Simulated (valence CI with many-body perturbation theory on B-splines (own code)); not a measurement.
Values are calculated unless marked as measured or tabulated.
# Level structure of Bh93+

Method: configuration interaction combined with many-body perturbation theory (CI+MBPT): four valence electrons over a frozen Dirac-Fock core [Ne], a basis of 11 s, 11 p, 9 d, 7 f, 5 g, 2 h, 1 i functions for each j, with the one-electron correlation potential Σ1 (screened to all orders), the two-electron term Σ2, the three-electron term Σ3, Breit, model QED; selected single and double excitations, second order for the rest (own B-spline code, finite nucleus).

The last digits are not significant, and no measured levels were compared; by estimate large intervals hold to a few tenths of a per cent, small ones and those within an open d or f shell to about a per cent.

Levels 1 to 45 of 77, with energies above the lowest level, (3s^2 3p1/2^2) J=0. "Leading %" is the weight of the configuration and term that name the level; weights of strongly mixed levels are sums over their largest components and can fall short. In the jj column 3d3/2^4 stands for four electrons in 3d with j = 3/2.

```
No.  Configuration  Term  J  E (eV)  Leading %                    Leading jj    Second component
  1        3s2.3p2    3P  0     0.0         67          3s^2 3p1/2^2 (100 %)     33 % 3s2.3p2 1S
  2        3s2.3p2    3P  1  2300.7        100      3s^2 3p1/2 3p3/2 (100 %)                    
  3        3s2.3p2    1D  2  2313.3         66      3s^2 3p1/2 3p3/2 (100 %)     34 % 3s2.3p2 3P
  4         3s.3p3   3P°  2  2616.0         48       3s 3p1/2^2 3p3/2 (96 %)     23 % 3s.3p3 5S°
  5         3s.3p3   1P°  1  2648.7         22       3s 3p1/2^2 3p3/2 (68 %)     20 % 3s.3p3 3D°
  6      3s2.3p.3d   3F°  2  2652.6         73       3s^2 3p1/2 3d3/2 (97 %)  19 % 3s2.3p.3d 1D°
  7      3s2.3p.3d   3D°  1  2741.6         34       3s^2 3p1/2 3d3/2 (68 %)  22 % 3s2.3p.3d 1P°
  8      3s.3p2.3d    3D  1  2976.5         49      3s 3p1/2^2 3d3/2 (100 %)   33 % 3s.3p2.3d 5F
  9      3s.3p2.3d    3D  2  2989.6         30      3s 3p1/2^2 3d3/2 (100 %)   15 % 3s.3p2.3d 3F
 10      3s2.3p.3d   3P°  2  3128.2         48       3s^2 3p1/2 3d5/2 (99 %)  35 % 3s2.3p.3d 3D°
 11      3s2.3p.3d   3F°  3  3132.7         46      3s^2 3p1/2 3d5/2 (100 %)  32 % 3s2.3p.3d 1F°
 12      3s.3p2.3d    3D  3  3444.7         39      3s 3p1/2^2 3d5/2 (100 %)   16 % 3s.3p2.3d 5D
 13      3s.3p2.3d    3D  2  3469.3         27      3s 3p1/2^2 3d5/2 (100 %)   23 % 3s.3p2.3d 3F
 14        3s2.3p2    3P  2  4629.8         66           3s^2 3p3/2^2 (99 %)     34 % 3s2.3p2 1D
 15        3s2.3p2    1S  0  4662.3         66           3s^2 3p3/2^2 (99 %)     32 % 3s2.3p2 3P
 16         3s.3p3   3D°  2  4896.5         50       3s 3p1/2 3p3/2^2 (93 %)     43 % 3s.3p3 5S°
 17         3s.3p3   3D°  3  4928.7         95       3s 3p1/2 3p3/2^2 (95 %)                    
 18         3s.3p3   3P°  0  4939.3         75       3s 3p1/2 3p3/2^2 (75 %)  24 % 3s2.3p.3d 3P°
 19         3s.3p3   1D°  2  4958.2         44       3s 3p1/2 3p3/2^2 (57 %)  21 % 3s2.3p.3d 3D°
 20         3s.3p3   3P°  1  4964.1         22       3s 3p1/2 3p3/2^2 (65 %)  20 % 3s2.3p.3d 3P°
 21         3s.3p3   3P°  1  4990.9         36       3s 3p1/2 3p3/2^2 (99 %)     25 % 3s.3p3 3S°
 22      3s2.3p.3d   3F°  3  5017.1         49       3s^2 3p3/2 3d3/2 (95 %)  38 % 3s2.3p.3d 1F°
 23      3s2.3p.3d   3P°  0  5038.1         75       3s^2 3p3/2 3d3/2 (75 %)     24 % 3s.3p3 3P°
 24      3s2.3p.3d   3P°  1  5038.7         34       3s^2 3p3/2 3d3/2 (65 %)  26 % 3s2.3p.3d 3D°
 25         3s.3p3   1D°  2  5042.2         33       3s^2 3p3/2 3d3/2 (51 %)  28 % 3s2.3p.3d 3D°
 26      3s.3p2.3d    5F  2  5231.7         36   3s 3p1/2 3p3/2 3d3/2 (89 %)   16 % 3s.3p2.3d 3F
 27      3s.3p2.3d    5D  0  5239.3         77   3s 3p1/2 3p3/2 3d3/2 (97 %)   14 % 3s.3p2.3d 3P
 28      3s.3p2.3d    5D  1  5242.3         47  3s 3p1/2 3p3/2 3d3/2 (100 %)   24 % 3s.3p2.3d 5F
 29      3s.3p2.3d    5F  3  5251.6         39  3s 3p1/2 3p3/2 3d3/2 (100 %)   36 % 3s.3p2.3d 3F
 30      3s.3p2.3d    3G  4  5279.8         33   3s 3p1/2 3p3/2 3d3/2 (99 %)   23 % 3s.3p2.3d 1G
 31            3p4    3P  2  5283.7         32   3s 3p1/2 3p3/2 3d3/2 (50 %)         16 % 3p4 1D
 32      3s.3p2.3d    3F  2  5298.7         48   3s 3p1/2 3p3/2 3d3/2 (82 %)     12 % 3s2.3d2 3F
 33            3p4    1S  0  5309.8         35        3p1/2^2 3p3/2^2 (53 %)         18 % 3p4 3P
 34      3s.3p2.3d    1F  3  5316.4         26  3s 3p1/2 3p3/2 3d3/2 (100 %)   20 % 3s.3p2.3d 3G
 35      3s.3p2.3d    3D  1  5325.6         21  3s 3p1/2 3p3/2 3d3/2 (100 %)   17 % 3s.3p2.3d 3P
 36      3s.3p2.3d    3G  3  5328.3         26  3s 3p1/2 3p3/2 3d3/2 (100 %)   17 % 3s.3p2.3d 3F
 37      3s.3p2.3d    3D  1  5330.4         40  3s 3p1/2 3p3/2 3d3/2 (100 %)   19 % 3s.3p2.3d 5P
 38      3s.3p2.3d    3D  2  5339.6         16   3s 3p1/2 3p3/2 3d3/2 (81 %)         12 % 3p4 3P
 39        3s2.3d2    3F  2  5371.2         23   3s 3p1/2 3p3/2 3d3/2 (47 %)   19 % 3s.3p2.3d 3F
 40      3s.3p2.3d    3D  1  5379.7         35  3s 3p1/2 3p3/2 3d3/2 (100 %)   28 % 3s.3p2.3d 1P
 41        3s2.3d2    3P  0  5385.5         25           3s^2 3d3/2^2 (39 %)         24 % 3p4 1S
 42      3s2.3p.3d   3F°  4  5420.9         99       3s^2 3p3/2 3d5/2 (99 %)                    
 43        3s2.3d2    3F  2  5433.8         32   3s 3p1/2 3p3/2 3d3/2 (49 %)   16 % 3s.3p2.3d 3F
 44      3s2.3p.3d   1D°  2  5438.7         45       3s^2 3p3/2 3d5/2 (99 %)  43 % 3s2.3p.3d 3P°
 45      3s2.3p.3d   3D°  3  5467.7         68       3s^2 3p3/2 3d5/2 (98 %)  29 % 3s2.3p.3d 1F°
```

The ionisation energy to 3s2.3p 2P°_1/2 of the next ion comes out as 17022 eV (NIST: 17000 ± 400 eV (theoretical)). All 77 levels together are meant to be complete up to 5958.5 eV.

Timing: the calculation behind this needed 3.2 min of wall time on one thread of Arm Neoverse V2. The host was shared with other jobs, which can slow a run.
